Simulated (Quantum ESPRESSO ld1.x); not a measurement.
Results of a calculation; reference values are marked as such.
Md XXVII, configuration [Xe] 4f14 5d7. Level of theory: Dirac Kohn-Sham, relativistic LDA (MacDonald-Vosko exchange, VWN5 correlation), spin-unpolarised, spherical densities, point nucleus; open shells fill j = l - 1/2 first (ld1.x of Quantum ESPRESSO 7.5).

Normalised radial functions P(r) = r R(r) (large component), r in bohr:

| r | 5d5/2 |
|---|---|
| 0.002272 | 0.0003 |
| 0.003444 | 0.0009 |
| 0.005179 | 0.0029 |
| 0.007851 | 0.0089 |
| 0.0119 | 0.0260 |
| 0.01804 | 0.0714 |
| 0.02713 | 0.1737 |
| 0.04113 | 0.3666 |
| 0.06234 | 0.5938 |
| 0.0945 | 0.5734 |
| 0.1421 | -0.0363 |
| 0.2154 | -0.8344 |
| 0.3266 | -0.4094 |
| 0.495 | 1.0852 |
| 0.7444 | 1.3572 |
| 1.128 | 0.4307 |
| 1.711 | 0.0278 |
| 2.593 | 0.0002 |

5d5/2: eigenvalue -742.79 eV, 2 radial nodes at r = 0.140, 0.368 bohr, <r> = 0.660 bohr, 90 % of the charge inside 0.937 bohr.

Run time: the calculation behind this took 0.82 s of wall time on one thread of Intel Xeon at 2.6 GHz. The host was shared with other jobs, which can slow a run.
